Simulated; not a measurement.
Values are calculated unless marked as measured or tabulated.
All-electron atom: Md III in [Rn] 5f13. Level of theory: scalar-relativistic Kohn-Sham, PBE, spin-polarised, spherical densities, finite nucleus; open shells are filled with parallel spins first (spin-orbit coupling, left out, can overturn this in heavy ions); Fermi nuclear charge, rms radius 5.89 fm (estimated from 0.836 A^(1/3) + 0.57 fm) (a radial shooting solver on a logarithmic mesh with Libxc functionals).

Unscreened Slater integrals over Kohn-Sham orbitals (eV). They are taken over the spin-up orbitals. Empty in this configuration: 7s.

\begin{tabular}{lr}
integral & value \\ \hline
F0(5f,5f) & 23.224 \\
F2(5f,5f) & 11.380 \\
F4(5f,5f) & 7.3962 \\
F6(5f,5f) & 5.4208 \\
F0(5f,6p) & 17.829 \\
F2(5f,6p) & 7.6106 \\
G2(5f,6p) & 4.8629 \\
G4(5f,6p) & 3.5783 \\
F0(5f,6s) & 21.079 \\
G3(5f,6s) & 6.4084 \\
F0(5f,7s) & 9.7302 \\
G3(5f,7s) & 0.56479 \\
F0(6p,6p) & 15.609 \\
F2(6p,6p) & 8.5047 \\
F0(6p,6s) & 17.282 \\
G1(6p,6s) & 10.390 \\
F0(6p,7s) & 9.3576 \\
G1(6p,7s) & 1.0941 \\
F0(6s,6s) & 19.921 \\
F0(6s,7s) & 9.6179 \\
G0(6s,7s) & 0.39456 \\
F0(7s,7s) & 7.7217 \\
\end{tabular}

Derived for the open shells (J is the average intra-shell exchange parameter used in DFT+U). 5f: F4/F2 = 0.650, F6/F2 = 0.476, J = (286 F2 + 195 F4 + 250 F6)/6435 = 0.9405 eV.

Run time: the calculation behind this took 0.37 s of wall time on one thread of Intel Xeon Platinum 8375C. The host was shared with other jobs, which can slow a run.
